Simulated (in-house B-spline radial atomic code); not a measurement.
Ionisation energies with and without relativity, with size and susceptibility from the Dirac run. Dirac energy differences include first-order Breit, QED and recoil terms. NIST's values go from ground level to ground level; the uncertainty of those that are theory runs from under 0.1 % in few-electron ions to several per cent in heavy many-electron ones. Computed with a B-spline radial code for spherical atoms: non-relativistic Hartree-Fock and Dirac-Hartree-Fock, averages of the configuration (point nuclei without relativity, finite nuclei with it).

| ion | configuration | configuration after | ionisation non-relativistic (eV) | ionisation Dirac Breit and QED (eV) | tabulated value (eV) | tabulated kind | radius at density 0.001 (bohr) | diamagnetic susceptibility (10⁻⁶ cm³/mol) |
| --- | --- | --- | --- | --- | --- | --- | --- | --- |
| Fe+ | [Ar] 3d6 4s1 | [Ar] 3d6 | 14.744 | 14.904 | 16.19921 | measured | 3.912 | -20.255 |
| Ru+ | [Kr] 4d7 | [Kr] 4d6 | 16.487 | 16.173 | 16.76 | semi-empirical | 3.762 | -29.274 |
| Os+ | [Xe] 4f14 5d6 6s1 | [Xe] 4f14 5d6 | 13.285 | 15.163 | 17 | semi-empirical | 4.186 | -42.023 |
| Hs+ | [Rn] 5f14 6d5 7s2 | [Rn] 5f14 6d5 7s1 | 12.922 | 17.543 | 18.2 | semi-empirical | 4.344 | -57.212 |

Cost: 16 timed runs behind this needed 0.05 to 2.5 s of wall time each (median 0.66 s), on one thread (processor not recorded).
